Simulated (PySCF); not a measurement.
Species: C₆H₁₀Se.
Cartesian coordinates in Å at the GFN2-xTB level; atoms count from 1:
```
atom  x, y, z in Å
C1     1.076    1.029   -2.193
C2     0.518    0.705   -1.185
C3    -0.109    0.319    0.066
C4    -0.090   -1.209    0.228
C5    -0.922   -1.895   -0.848
C6     0.617    0.981    1.236
Se7    0.479    2.950    1.228
H8     1.550    1.314   -3.084
H9    -1.153    0.660    0.050
H10    0.943   -1.560    0.175
H11   -0.483   -1.465    1.215
H12   -1.965   -1.592   -0.777
H13   -0.870   -2.976   -0.735
H14   -0.554   -1.630   -1.836
H15    1.689    0.776    1.193
H16    0.226    0.632    2.193
H17   -0.958    2.973    1.416
```

A PySCF run (density fitting, gas phase, GFN2-xTB geometry) gave HOMO -6.42 eV, LUMO 0.24 eV, dipole 1.82 D and E = -2635.277 Eh.

Problem. Which of these levels was it?
A. PBE0/def2-SVPD
B. OPBE/pcSseg-1
C. PBE0/pcSseg-1
D. LDA/STO-3G
E. HF/6-311G**

Solution. C. It is PBE0/pcSseg-1. All candidates on this geometry:

```csv
level and settings,kind,basis functions,SCF cycles,E (Eh),HOMO (eV),LUMO (eV),dipole (D)
OPBE/pcSseg-1,GGA,193,13,-2636.4442,-5.25,-0.52,1.84
"LDA/STO-3G, energy threshold 1e-07 Eh",LDA,58,9,-2600.7822,-2.51,3.57,2.07
PBE0/def2-SVPD,global hybrid,241,11,-2635.1142,-6.46,-0.09,1.83
PBE0/pcSseg-1,global hybrid,193,11,-2635.2770,-6.42,0.24,1.82
HF/6-311G**,Hartree–Fock,212,12,-2632.8156,-9.01,3.35,1.95
```

The nearest other candidate, by the summed differences of HOMO and LUMO, is PBE0/def2-SVPD: its HOMO differs by -0.04 eV and its LUMO by -0.33 eV. Cycle counts include a coarse-grid stage where the run had one. All basis functions are spherical, in the Pople sets too.

Wall-clock times with 17 atoms in the input: LDA/STO-3G NMR shielding, 10 s; TDDFT HF/6-311G**, 32 s; OPBE/pcSseg-1 NMR shielding, 53 s; PBE0/pcSseg-1 NMR shielding, 2.9 min; TDDFT PBE0/def2-SVPD, 2.9 min. They ran on one thread of Intel Xeon Platinum 8375C or Intel Xeon at 2.5 GHz. The times give a sense of scale, and aren't a controlled comparison. The hosts were shared, so the times are rough.
